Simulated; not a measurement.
Reactions of C₃H₆S₂ (`S=CCCS`).

Gas-phase electronic energies from the program, PBE0-D4/def2-TZVP geometries. CCSD(T)/CBS adds triple-zeta CCSD(T) − MP2 to the extrapolated MP2 energy (def2 sets, frozen cores). This one scheme is used for every species, atoms too. DFT in def2-TZVPP. Open shells (•) are unrestricted, without spin–orbit coupling. Spin–orbit coupling would lower the free atoms: a little for C, S. One conformer a species, not always the lowest. Close contacts that the SMILES don't draw, and that count in the energies: S···B 2.17 Å in `BC=S`.

```json
{"reaction": "`S=CCCS` + H₂ → `CCS` + `C=S`", "PBE0-D4 (kcal/mol)": "-8.5"}
{"reaction": "`S=CCCS` + H₂ → `CCC=S` + H₂S", "PBE0-D4 (kcal/mol)": "-17.5"}
{"reaction": "`S=CCCS` + H₂O → `OCC=S` + CH₃SH", "PBE0-D4 (kcal/mol)": "7.1"}
{"reaction": "`S=CCCS` + `C#CO` → `C#COCCS` + `C=S`", "PBE0-D4 (kcal/mol)": "13.3"}
{"reaction": "`S=CCCS` + `N[SiH3]` → `[SiH3]NC=S` + `CCS`", "PBE0-D4 (kcal/mol)": "-13.6"}
{"reaction": "`S=CCCS` → 3 C• + 6 H• + 2 S•", "PBE0-D4 (kcal/mol)": "985.1"}
{"reaction": "`S=CCCS` + BH₃ → `BC=S` + `CCS`", "PBE0-D4 (kcal/mol)": "-15.9"}
{"reaction": "`S=CCCS` + `C=C=N` → `C=C=NCS` + `CC=S`", "PBE0-D4 (kcal/mol)": "4.1"}
{"reaction": "`S=CCCS` + CH₃NH₂ → `CNCC=S` + CH₃SH", "PBE0-D4 (kcal/mol)": "5.2"}
{"reaction": "`S=CCCS` + `O=CO` → `O=COCS` + `CC=S`", "PBE0-D4 (kcal/mol)": "9.5"}
```

Question: Give the CCSD(T)/CBS values in the same order. (Estimate.)

Answer: The calculation gave: -9.0, -17.3, 10.7, 12.1, -10.1, 976.4, -12.7, 5.0, 5.9, 10.0 kcal/mol.

Largest T1 diagnostic: 0.021, for `BC=S`.

Wall times of runs on species here (2 to 12 atoms): PBE0-D4/def2-TZVPP single point (22 runs), 0.05 to 4 s each; PBE0-D4/def2-TZVP relaxation (22 runs), 0.15 s to 2.1 min each; CCSD(T)/def2-TZVPP single point (22 runs), 0.1 s to 5.3 min each; PBE0-D4/def2-TZVP vibrational analysis (18 runs), 0.15 s to 3 min each. They ran on 2 to 4 threads of various AMD EPYC, Arm Neoverse and Intel Xeon processors (where recorded). Some hosts were shared, and the program was a development build.
